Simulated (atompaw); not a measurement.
PBE PAW (atompaw) dataset for cadmium (Cd), scalar-relativistic all-electron reference.

| Item | Value |
| --- | --- |
| Element | cadmium |
| Generator | atompaw 4.2.0.5 |
| Type | PAW |
| Functional | PBE |
| Relativity | scalar-relativistic |
| Frozen core | [Kr] |
| Valence charge | 12 |
| Reference configuration | 4d10 5s2 5p0 |
| Partial waves | 5s (bound): rc 1.85 bohr; 5s channel at 0.05 Ry: rc 1.85 bohr; 5p (bound, empty): rc 3.00 bohr; 5p channel at 2.35 Ry: rc 3.00 bohr; 4d (bound): rc 3.00 bohr; 4d channel at 2.6 Ry: rc 3.00 bohr |
| Local potential | vpsmatchnc scheme with l = 3 at 0 Ry, radius 2.65 bohr |
| Core correction | smooth core density matched at 1.80 bohr |
| Augmentation charge | sinc compensation charge, radius 2.15 bohr; PAW radius 3.00 bohr; waves and projectors: custom rrkj vanderbiltortho |

Results:

* Cutoffs needed: 12 Ry and 18 Ry (the cutoffs (Ry, on a coarse ladder) from which the occupation-weighted sum of valence levels, in a spherical-Bessel basis at the reference potential, stays within 10 and 1 mRy of its value at 400 Ry)
* Ghost test: ghost state, extra bound levels that the all-electron valence spectrum of the same l lacks: s at -106.7 eV; a true bound ghost makes a file unfit for plane-wave use (spherical-Bessel basis up to 400 Ry, 20 bohr box)
* Lowest eigenvalue of the overlap operator: 0.49 (p channel)
* Overlap eigenvalues printed by atompaw (projector basis): 0.156, 0.198, 0.728, 13.1, 7.12e+04, 1.43e+05
* Share of each valence orbital outside the PAW sphere: 5s 39 %, 5p 76 %, 4d 2 %

Generation and tests took about 4.7 s on one core of a shared server CPU.
